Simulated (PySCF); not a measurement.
silane (H4Si), SMILES [SiH4]. Atoms are numbered in the order given.

```xyz
5

Si     0.0000     0.0000     0.0000
H      0.8548    -0.8548    -0.8548
H     -0.8548    -0.8548     0.8548
H     -0.8548     0.8548    -0.8548
H      0.8548     0.8548     0.8548
```

Geometry: TPSSh-D3(BJ)/def2-TZVPD.

The numbers are results of B3LYP/def2-TZVPD in PySCF, not measurements.

Mulliken values depend strongly on the basis, most of all with diffuse functions as here. ESP charges are fitted to the potential on shells at 1.4 to 2.0 van der Waals radii. Atomic charges (e):

```
atom    IAO  Mulliken  ESP fit  meta-Löwdin
----  -----  --------  -------  -----------
Si1    0.49      0.34     0.21   (withheld)
H2    -0.12     -0.09    -0.05   (withheld)
H3    -0.12     -0.09    -0.05   (withheld)
H4    -0.12     -0.09    -0.05   (withheld)
H5    -0.12     -0.09    -0.05   (withheld)
```

Task: What belongs in the gaps? (The exact figures need the calculation; the answer reports its results.)

Result: 
- Si1, meta-Löwdin: 0.37
- H2, meta-Löwdin: -0.09
- H3, meta-Löwdin: -0.09
- H4, meta-Löwdin: -0.09
- H5, meta-Löwdin: -0.09
